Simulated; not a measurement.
`[F][In]([F])[SH]`. Total charge 0; spin multiplicity 1. In takes the def2 core potential.

Z-matrix (Å, degrees):
```
In
F 1 1.934
S 1 2.341 2 123.0
F 1 1.929 2 112.0 3 180.0
H 3 1.346 1 91.7 2 -0.0
```

Task: List the harmonic frequencies (cm⁻¹, unscaled) at PBE0-D4/def2-TZVP. (Best estimate.)

Result: Computed: 82, 126, 138, 232, 370, 605, 613, 714, 2703.

Task: Is this a minimum?

Result: Yes, all 9 modes are real.

Task: Give the ideal-gas thermochemistry at 298.15 K and 1 bar (rigid rotor, harmonic oscillator; point group Cs, symmetry number 1).

Result: Zero-point energy 33.4 kJ/mol; H(298) − E = 52.2 kJ/mol; entropy 345.6 J/(mol·K), of which translation 174.0, rotation 114.0, vibration 57.6; G(298) − E = -50.8 kJ/mol. Modes under 100 cm⁻¹ are hindered rotations or soft bends, so the harmonic entropy is rough.

Task: And at 400, 500, 600, 800 and 1000 K?

Result: 
```
T (K)  H − E (kJ/mol)  S (J/mol/K)  G − E (kJ/mol)
  400            61.0        371.0           -87.4
  500            70.1        391.3          -125.5
  600            79.5        408.4          -165.5
  800            98.8        436.2          -250.1
 1000           118.7        458.4          -339.6
```

Wall times of runs on this molecule (5 atoms): PBE0-D4/def2-TZVP relaxation, 11 s; PBE0-D4/def2-TZVP vibrational analysis, 33 s. They ran on 4 threads of Arm Neoverse V2. The hosts were shared with other jobs. The program was a development build.
